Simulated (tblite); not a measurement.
Compound: C₂H₉FO₂Si₂.
SMILES with atom numbers: `[F:1][CH2:2][SiH2:3][O:4][CH2:5][O:6][SiH3:7]` (hydrogens: H8, H9 on C2; H10, H11 on Si3; H12, H13 on C5; H14, H15, H16 on Si7)

A start from a force field or distance geometry was refined with GFN2-xTB geometry optimisation, gas phase (tblite 0.8.0). Values at the start:

```json
{"coordinate": "F1–C2", "start": "1.366 Å"}
{"coordinate": "C2–Si3", "start": "1.875 Å"}
{"coordinate": "C2–H8", "start": "1.130 Å"}
{"coordinate": "Si3–O4", "start": "1.732 Å"}
{"coordinate": "Si3–H10", "start": "1.474 Å"}
{"coordinate": "O4–C5", "start": "1.409 Å"}
{"coordinate": "C5–O6", "start": "1.392 Å"}
{"coordinate": "C5–H12", "start": "1.116 Å"}
{"coordinate": "O6–Si7", "start": "1.721 Å"}
{"coordinate": "Si7–H14", "start": "1.474 Å"}
{"coordinate": "Si7–H16", "start": "1.469 Å"}
{"coordinate": "F1–C2–Si3", "start": "107.2°"}
{"coordinate": "C2–Si3–O4", "start": "111.7°"}
{"coordinate": "Si3–O4–C5", "start": "103.0°"}
{"coordinate": "O4–C5–O6", "start": "108.6°"}
{"coordinate": "C5–O6–Si7", "start": "106.6°"}
```

Question: How do these coordinates change at the GFN2-xTB level?

Answer: 
```tsv
coordinate	GFN2-xTB (Å or °)	change
Si3–O4	1.623	-0.109
O6–Si7	1.637	-0.084
C2–H8	1.093	-0.037
C2–Si3	1.908	+0.033
C5–O6	1.364	-0.028
O4–C5	1.384	-0.025
Si7–H16	1.454	-0.015
F1–C2	1.381	+0.015
C5–H12	1.102	-0.014
Si7–H14	1.465	-0.009
Si3–H10	1.465	-0.009
Si3–O4–C5	128.6	+25.6
C5–O6–Si7	124.1	+17.5
C2–Si3–O4	100.4	-11.3
F1–C2–Si3	110.2	+3.0
O4–C5–O6	110.9	+2.3
```

The energy falls by 25.7 kcal/mol over 169 L-BFGS steps, the largest force on an atom goes from 3.24 to 0.010 eV/Å, and the atoms move by 0.918 Å rms after alignment. The bond that changes most is Si3–O4 (oxygen-bound silicon to silyl ether oxygen), which shortens by 0.109 Å. Bonds longer at the end by more than 0.005 Å: 2 of 15; shorter: 12. Among the dihedrals that turn most is H13–C5–O6–Si7, from 56° to 122°. Rotational constants go from 5969, 621.2, 588.6 to 3678, 746.3, 639.2 MHz.

GFN2-xTB frequencies show an imaginary mode (27i cm⁻¹), so the point is no minimum at that level.

These are computed values.

Wall time of the runs with 16 atoms in the input: GFN2-xTB harmonic vibrations run, 0.95 s; GFN2-xTB geometry optimisation, 2 s. They ran on one thread of Arm Neoverse N1. The times give a sense of scale, and aren't a controlled comparison. The hosts were shared with other jobs, which can slow a run.
